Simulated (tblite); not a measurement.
Compound: C₆H₇NS.
Numbering: `[CH3:1][S:2][c:3]1[cH:4][cH:5][cH:6][n:7][cH:8]1` (hydrogens: H9, H10, H11 on C1; H12 on C4; H13 on C5; H14 on C6; H15 on C8)

Geometry (GFN2-xTB, Å), atoms numbered from 1 in this order:
```xyz
15
C6H7NS angstrom
C     -2.8288    0.1819   -0.2432
S     -1.5409   -0.6139   -1.2455
C     -0.0489   -0.2405   -0.3873
C      1.1405   -0.7415   -0.9176
C      2.3303   -0.4645   -0.2735
C      2.2917    0.3014    0.8841
N      1.1681    0.7768    1.3900
C      0.0292    0.5188    0.7774
H     -3.7663   -0.0441   -0.7425
H     -2.8316   -0.2393    0.7579
H     -2.6733    1.2564   -0.2203
H      1.1133   -1.3354   -1.8191
H      3.2672   -0.8352   -0.6593
H      3.1924    0.5455    1.4306
H     -0.8473    0.9415    1.2464
```

Level: GFN2-xTB in tblite, geometry and Hessian alike; calculated harmonic values, unscaled, isolated species. Against measured fundamentals such values can be off by several per cent, at times by over 20. One conformer, not necessarily the lowest.

Harmonic wavenumbers (cm⁻¹): 44.6, 156.0, 195.9, 226.6, 304.9, 366.3, 408.8, 431.6, 591.9, 676.9, 704.9, 734.7, 770.4, 879.6, 902.7, 923.2, 937.5, 948.9, 989.3, 1094.5, 1119.8, 1137.6, 1196.3, 1268.7, 1285.8, 1313.7, 1395.3, 1425.6, 1451.0, 1452.1, 1554.6, 1558.5, 3027.7, 3036.0, 3054.5, 3065.9, 3080.4, 3083.9, 3097.1.

A = 4343, B = 1195, C = 942.6 MHz; mass 125.030 u (most abundant isotopes); point group Cs, symmetry number 1.

Problem. What is the zero-point energy?

Solution. Half the sum of the wavenumbers: 24947 cm⁻¹ = 298.43 kJ/mol.

Problem. Entropy at 298.15 K, 1 bar (ideal gas, RRHO, classical rotation)?

Solution. Translation 169.08, rotation 119.56, vibration 78.33: S = 367.0 J/(mol K).

Problem. And Cp and H(298.15 K) − H(0)?

Solution. Cp = 127.52 J/(mol K), of which vibrations give 94.26 (their classical limit is 39 R = 324.3); H(298.15 K) − H(0) = 22.88 kJ/mol without the zero-point energy, 12.96 from vibrations.

Problem. Blend soft modes into free rotors: weight 1/[1 + (100 cm⁻¹/ν̃)⁴] for the oscillator and the rest for a rotor with moment μB/(μ + B), μ = h/(8π²ν), B = 10⁻⁴⁴ kg m². What vibrational entropy results?

Solution. 72.71 J/(mol K) in place of 78.33, which changes −T·S at 298.15 K by +1.67 kJ/mol.

Problem. How do the functions run with temperature in this model?

Solution. 
```tsv
T (K)	S (J/(mol K))	Cp (J/(mol K))	H − H(0) (kJ/mol)	G − H(0) (kJ/mol)	ln q(vib)
150	299.5	76.0	7.89	-37.03	1.73
250	346.1	110.1	17.16	-69.36	3.36
400	409.5	162.7	37.69	-126.09	6.02
600	486.2	215.5	75.88	-215.81	9.75
900	583.5	263.5	148.40	-376.76	15.21
```

q(vib) and H(0) count from the zero-point level.

Problem. What must be added to the electronic energy to get the Gibbs energy at 298.15 K and 1 bar?

Solution. ZPE + [H(298.15 K) − H(0)] − T·S = 298.43 + 22.88 − 109.41 = 211.90 kJ/mol.

Hindered rotation and anharmonicity are outside this model. Other conformers, if any are populated, would add a mixing term that is left out.

Timing: the GFN2-xTB harmonic vibrations run behind this (15 atoms in its input) needed 0.48 s on one thread of Arm Neoverse V1. The host was shared, so the time is rough.
